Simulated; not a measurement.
Mn diphenylporphyrin (C₃₂H₂₀MnN₄). Total charge 0; sextet. Geometry r2SCAN-D4/def2-SVP; atoms count from 1.

Cartesian coordinates in Å:
```
C 6.1729 4.6798 0.9608
C 5.2017 4.5784 1.9613
C 4.1008 3.7361 1.7889
C 3.9508 2.9837 0.6103
C 4.9333 3.0954 -0.3897
C 6.0359 3.9352 -0.2145
C 2.7751 2.0894 0.4245
C 2.6194 1.0181 1.3395
C 3.5642 0.6567 2.3777
C 3.0577 -0.4483 3.0111
C 1.8099 -0.7707 2.3618
N 1.5694 0.1351 1.3587
C 0.9878 -1.8599 2.6895
C -0.1946 -2.2754 2.0586
C -0.9401 -3.4652 2.3944
C -1.9942 -3.5357 1.5215
C -1.8992 -2.3802 0.6508
N -0.8024 -1.6364 1.0069
C -2.7748 -2.0891 -0.4244
C -3.9506 -2.9836 -0.6103
C -4.0941 -3.7449 -1.7840
C -5.1949 -4.5875 -1.9563
C -6.1723 -4.6798 -0.9609
C -6.0417 -3.9260 0.2093
C -4.9392 -3.0862 0.3847
C -2.6184 -1.0191 -1.3405
C -3.5615 -0.6601 -2.3809
C -3.0554 0.4450 -3.0144
C -1.8094 0.7699 -2.3627
N -1.5694 -0.1349 -1.3586
C -0.9881 1.8600 -2.6893
C 0.1934 2.2764 -2.0573
C 0.9369 3.4679 -2.3913
C 1.9907 3.5389 -1.5181
C 1.8982 2.3816 -0.6496
N 0.8023 1.6366 -1.0067
H 7.0356 5.3385 1.0968
H 5.2982 5.1625 2.8813
H 3.3351 3.6634 2.5670
H 4.8297 2.5054 -1.3051
H 6.7946 4.0046 -0.9997
H 4.5063 1.1645 2.5772
H 3.4971 -1.0038 3.8402
H 1.3318 -2.4859 3.5179
H -0.6815 -4.1664 3.1884
H -2.7525 -4.3141 1.4547
H -3.3237 -3.6788 -2.5581
H -5.2865 -5.1788 -2.8723
H -7.0349 -5.3386 -1.0970
H -6.8054 -3.9883 0.9903
H -4.8400 -2.4895 1.2963
H -4.5023 -1.1700 -2.5819
H -3.4937 0.9990 -3.8451
H -1.3320 2.4860 -3.5178
H 0.6771 4.1701 -3.1839
H 2.7472 4.3190 -1.4499
Mn 0.0000 0.0002 0.0001
```

Single mean-field runs in def2-SVP are fitted with def2-universal-jkfit.

(1) Estimate the Mulliken populations of the heavy atoms from the PBE0/def2-SVP orbitals of the program.

(2) Where does the spin sit?

(3) And the Mayer bond orders between heavy atoms (over 0.3, the first 40 of 46)?

## Answers

(1) 
```json
{"atom": "C1", "charge (e)": "-0.01", "spin (α − β)": "0.00", "d electrons": "–"}
{"atom": "C2", "charge (e)": "-0.02", "spin (α − β)": "0.00", "d electrons": "–"}
{"atom": "C3", "charge (e)": "0.00", "spin (α − β)": "0.00", "d electrons": "–"}
{"atom": "C4", "charge (e)": "-0.12", "spin (α − β)": "0.00", "d electrons": "–"}
{"atom": "C5", "charge (e)": "0.00", "spin (α − β)": "0.00", "d electrons": "–"}
{"atom": "C6", "charge (e)": "-0.02", "spin (α − β)": "0.00", "d electrons": "–"}
{"atom": "C7", "charge (e)": "0.01", "spin (α − β)": "-0.01", "d electrons": "–"}
{"atom": "C8", "charge (e)": "0.10", "spin (α − β)": "0.02", "d electrons": "–"}
{"atom": "C9", "charge (e)": "-0.02", "spin (α − β)": "0.01", "d electrons": "–"}
{"atom": "C10", "charge (e)": "-0.02", "spin (α − β)": "0.01", "d electrons": "–"}
{"atom": "C11", "charge (e)": "0.13", "spin (α − β)": "0.02", "d electrons": "–"}
{"atom": "N12", "charge (e)": "-0.45", "spin (α − β)": "-0.02", "d electrons": "–"}
{"atom": "C13", "charge (e)": "-0.05", "spin (α − β)": "-0.01", "d electrons": "–"}
{"atom": "C14", "charge (e)": "0.13", "spin (α − β)": "0.02", "d electrons": "–"}
{"atom": "C15", "charge (e)": "-0.02", "spin (α − β)": "0.01", "d electrons": "–"}
{"atom": "C16", "charge (e)": "-0.02", "spin (α − β)": "0.01", "d electrons": "–"}
{"atom": "C17", "charge (e)": "0.10", "spin (α − β)": "0.02", "d electrons": "–"}
{"atom": "N18", "charge (e)": "-0.45", "spin (α − β)": "-0.02", "d electrons": "–"}
{"atom": "C19", "charge (e)": "0.01", "spin (α − β)": "-0.01", "d electrons": "–"}
{"atom": "C20", "charge (e)": "-0.12", "spin (α − β)": "0.00", "d electrons": "–"}
{"atom": "C21", "charge (e)": "0.00", "spin (α − β)": "0.00", "d electrons": "–"}
{"atom": "C22", "charge (e)": "-0.02", "spin (α − β)": "0.00", "d electrons": "–"}
{"atom": "C23", "charge (e)": "-0.01", "spin (α − β)": "0.00", "d electrons": "–"}
{"atom": "C24", "charge (e)": "-0.02", "spin (α − β)": "0.00", "d electrons": "–"}
{"atom": "C25", "charge (e)": "0.00", "spin (α − β)": "0.00", "d electrons": "–"}
{"atom": "C26", "charge (e)": "0.10", "spin (α − β)": "0.02", "d electrons": "–"}
{"atom": "C27", "charge (e)": "-0.02", "spin (α − β)": "0.01", "d electrons": "–"}
{"atom": "C28", "charge (e)": "-0.02", "spin (α − β)": "0.01", "d electrons": "–"}
{"atom": "C29", "charge (e)": "0.13", "spin (α − β)": "0.02", "d electrons": "–"}
{"atom": "N30", "charge (e)": "-0.45", "spin (α − β)": "-0.02", "d electrons": "–"}
{"atom": "C31", "charge (e)": "-0.05", "spin (α − β)": "-0.01", "d electrons": "–"}
{"atom": "C32", "charge (e)": "0.13", "spin (α − β)": "0.02", "d electrons": "–"}
{"atom": "C33", "charge (e)": "-0.02", "spin (α − β)": "0.01", "d electrons": "–"}
{"atom": "C34", "charge (e)": "-0.02", "spin (α − β)": "0.01", "d electrons": "–"}
{"atom": "C35", "charge (e)": "0.10", "spin (α − β)": "0.02", "d electrons": "–"}
{"atom": "N36", "charge (e)": "-0.45", "spin (α − β)": "-0.02", "d electrons": "–"}
{"atom": "Mn57", "charge (e)": "1.00", "spin (α − β)": "4.92", "d electrons": "5.16"}
```
Mulliken values depend strongly on the basis.

(2) Summed by element: C 0.15, N -0.07, H 0.00, Mn 4.92, of 5 unpaired in all. Largest on single atoms: Mn57 4.92, C11 0.02, C29 0.02.

(3) N12–Mn57 0.43 (2.08 Å); N18–Mn57 0.43 (2.08 Å); N30–Mn57 0.43 (2.08 Å); N36–Mn57 0.43 (2.08 Å); C1–C2 1.39 (1.40 Å); C1–C6 1.39 (1.40 Å); C2–C3 1.38 (1.40 Å); C3–C4 1.38 (1.41 Å); C4–C5 1.38 (1.41 Å); C4–C7 1.00 (1.49 Å); C5–C6 1.38 (1.40 Å); C7–C8 1.31 (1.42 Å); C7–C35 1.31 (1.42 Å); C8–C9 1.18 (1.45 Å); C8–N12 1.27 (1.37 Å); C9–C10 1.55 (1.37 Å); C10–C11 1.14 (1.44 Å); C11–N12 1.25 (1.37 Å); C11–C13 1.33 (1.40 Å); C13–C14 1.33 (1.40 Å); C14–C15 1.14 (1.44 Å); C14–N18 1.25 (1.37 Å); C15–C16 1.56 (1.37 Å); C16–C17 1.18 (1.45 Å); C17–N18 1.27 (1.37 Å); C17–C19 1.31 (1.42 Å); C19–C20 1.00 (1.49 Å); C19–C26 1.31 (1.42 Å); C20–C21 1.38 (1.41 Å); C20–C25 1.38 (1.41 Å); C21–C22 1.38 (1.40 Å); C22–C23 1.39 (1.40 Å); C23–C24 1.39 (1.40 Å); C24–C25 1.38 (1.40 Å); C26–C27 1.18 (1.45 Å); C26–N30 1.27 (1.37 Å); C27–C28 1.55 (1.37 Å); C28–C29 1.14 (1.44 Å); C29–N30 1.25 (1.37 Å); C29–C31 1.33 (1.40 Å).
